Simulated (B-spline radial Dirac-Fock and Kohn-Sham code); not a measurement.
# Ionisation of each subshell: Xe⁴⁺

System: Xe⁴⁺, configuration [Kr] 4d10 5s2 5p2, inside a Watson sphere of charge -4 and radius 2.7 Å (a model of the Madelung potential; inside it an electron's potential energy is raised by 21.3 eV); nuclear rms radius 4.7859 fm (A = 132).

Calculated with a radial atomic solver, using relaxed Dirac-Fock hole states (ΔSCF) with Breit and QED corrections and a finite nucleus. No correlation. Energies are counted from the vacuum level.

All terms are in eV, carry their sign (relaxation lowers the binding energy) and add up to the binding energy; ⟨r⟩ is the mean radius of the orbital in the initial state.

| subshell | −ε (Koopmans) | relaxation | Breit | QED | binding energy | ⟨r⟩ (bohr) |
| --- | --- | --- | --- | --- | --- | --- |
| K (1s) | 34782.7 | -65.87 | -81.71 | -41.70 | 34593.4 | 0.027 |
| L1 (2s) | 5535.7 | -34.38 | -7.83 | -5.29 | 5488.2 | 0.114 |
| L2 (2p1/2) | 5187.8 | -38.04 | -13.19 | 0.37 | 5136.9 | 0.096 |
| L3 (2p3/2) | 4861.9 | -36.62 | -8.63 | -0.23 | 4816.4 | 0.102 |
| M1 (3s) | 1196.4 | -13.94 | -1.15 | -1.09 | 1180.2 | 0.305 |
| M2 (3p1/2) | 1050.7 | -14.53 | -2.07 | 0.07 | 1034.2 | 0.295 |
| M3 (3p3/2) | 987.2 | -13.94 | -1.19 | -0.04 | 972.0 | 0.307 |
| M4 (3d3/2) | 734.2 | -15.61 | -0.66 | 0.11 | 718.0 | 0.278 |
| M5 (3d5/2) | 720.9 | -15.37 | -0.31 | 0.07 | 705.3 | 0.281 |
| N1 (4s) | 254.8 | -3.92 | -0.18 | -0.22 | 250.5 | 0.716 |
| N2 (4p1/2) | 200.8 | -3.78 | -0.34 | 0.03 | 196.7 | 0.747 |
| N3 (4p3/2) | 188.0 | -3.53 | -0.16 | 0.00 | 184.3 | 0.773 |
| N4 (4d3/2) | 98.96 | -3.04 | -0.03 | 0.03 | 95.91 | 0.862 |
| N5 (4d5/2) | 96.84 | -2.96 | 0.02 | 0.02 | 93.93 | 0.873 |
| O1 (5s) | 45.55 | -0.38 | -0.03 | -0.04 | 45.10 | 1.735 |
| O2,3 (5p) | 31.64 | -0.27 | -0.03 | 0.00 | 31.34 | 1.978 |

For the deepest level, K (1s), the Breit terms make up -0.236 % of the binding energy, QED -0.121 % and orbital relaxation -0.190 %.

Spin-orbit splittings: 2p 320.5 eV, 3p 62.19 eV, 3d 12.68 eV, 4p 12.40 eV, 4d 1.98 eV.
